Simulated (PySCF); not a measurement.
Atomic charges by several schemes

C5H8N2S.
Z-matrix (Å and degrees, GFN2-xTB geometry), rows numbered from 1:
```
C 
C   1  1.5303
C   2  1.4905  1  110.58
N   3  1.3145  2  121.26  1    89.91
S   4  1.6239  3  109.51  2  -178.10
N   5  1.6242  4   96.43  3    -0.08
C   6  1.3144  5  109.50  4     0.02
C   7  1.4862  3  126.42  2    -2.91
H   1  1.0872  2  110.19  3  -179.56
H   1  1.0871  2  110.00  3   -59.74
H   1  1.0879  2  110.79  3    60.17
H   2  1.0919  1  109.82  3  -120.82
H   2  1.0908  1  109.28  3   119.62
H   8  1.0887  7  110.53  3    58.06
H   8  1.0897  7  110.04  3   -61.52
H   8  1.0859  7  109.47  3   178.57
```

Density: PBE0/pcSseg-1 (PySCF); schemes: Mulliken, IAO, Hirshfeld and ESP-fitted. One conformer (not necessarily the lowest) at the GFN2-xTB geometry, without solvent, vibrations or thermal averaging.

Atoms with like bonding are taken together and averaged. At which atom do the 4 schemes differ most?

At C7: from -0.035 (Mulliken) to +0.533 e (ESP-fitted), 0.568 e apart.

Which atoms carry the lowest charge in the Mulliken, IAO, Hirshfeld and ESP-fitted schemes?

The schemes don't all agree: Mulliken N6 (-0.483); IAO N4 (-0.467); Hirshfeld N6 (-0.200); ESP-fitted C8 (-0.628).

Tabulate the Mulliken, IAO, Hirshfeld and ESP-fitted charges.

In e; atoms taken as equivalent share a row and are averaged (×n: the atom named and its like, n in all):

| atom | environment | Mulliken | IAO | Hirshfeld | ESP-fitted |
| --- | --- | --- | --- | --- | --- |
| C1 | methyl carbon | -0.280 | -0.411 | -0.113 | -0.176 |
| C2 | benzylic-type carbon | -0.132 | -0.266 | -0.066 | -0.019 |
| C3 | substituted aromatic carbon | -0.016 | +0.080 | +0.046 | +0.083 |
| N4 | pyridine-type nitrogen | -0.478 | -0.467 | -0.198 | -0.418 |
| S5 | ring sulfur | +0.519 | +0.662 | +0.222 | +0.327 |
| N6 | pyridine-type nitrogen | -0.483 | -0.466 | -0.200 | -0.501 |
| C7 | substituted aromatic carbon | -0.035 | +0.084 | +0.046 | +0.533 |
| C8 | benzylic-type carbon | -0.143 | -0.435 | -0.114 | -0.628 |
| H9/H10/H11 | methyl hydrogen | +0.121 | +0.144 | +0.042 | +0.059 |
| H12/H13 | methylene hydrogen | +0.133 | +0.151 | +0.047 | +0.046 |
| H14/H15/H16 | methyl hydrogen | +0.139 | +0.162 | +0.052 | +0.176 |

Mean size of the charges over all atoms: IAO 0.256 e, ESP-fitted 0.218 e, Mulliken 0.196 e, Hirshfeld 0.086 e. Each set sums to the total charge, 0, to within 0.001 e. The IAO scheme projects the occupied orbitals on a minimal set of polarised atomic orbitals and counts the electrons in each atom's part of it. The ESP scheme is a least-squares fit of atom-centred charges to the potential on four shells outside the van der Waals surface, with the total charge fixed.

Some averages cover members that differ in this geometry: H9/H10/H11, ESP-fitted +0.038 to +0.079; H12/H13, ESP-fitted +0.031 to +0.061 e.

Sum the charges by element, for elements with more than one atom.

```json
{"element": "C", "atoms": "5", "Mulliken": "-0.606", "IAO": "-0.949", "Hirshfeld": "-0.201", "ESP-fitted": "-0.207"}
{"element": "N", "atoms": "2", "Mulliken": "-0.961", "IAO": "-0.933", "Hirshfeld": "-0.397", "ESP-fitted": "-0.918"}
{"element": "H", "atoms": "8", "Mulliken": "+1.049", "IAO": "+1.219", "Hirshfeld": "+0.377", "ESP-fitted": "+0.798"}
```

How closely do the schemes follow one another over all atoms?

Correlation coefficient and root-mean-square difference: IAO with Hirshfeld 0.98, 0.203 e; Mulliken with Hirshfeld 0.97, 0.147 e; Mulliken with IAO 0.95, 0.103 e; Hirshfeld with ESP-fitted 0.84, 0.210 e; IAO with ESP-fitted 0.82, 0.180 e; Mulliken with ESP-fitted 0.73, 0.204 e.

The run behind these numbers computed NMR shieldings as well. Time: 39 s. Hardware: one thread of an x86-64 server, on a shared host.
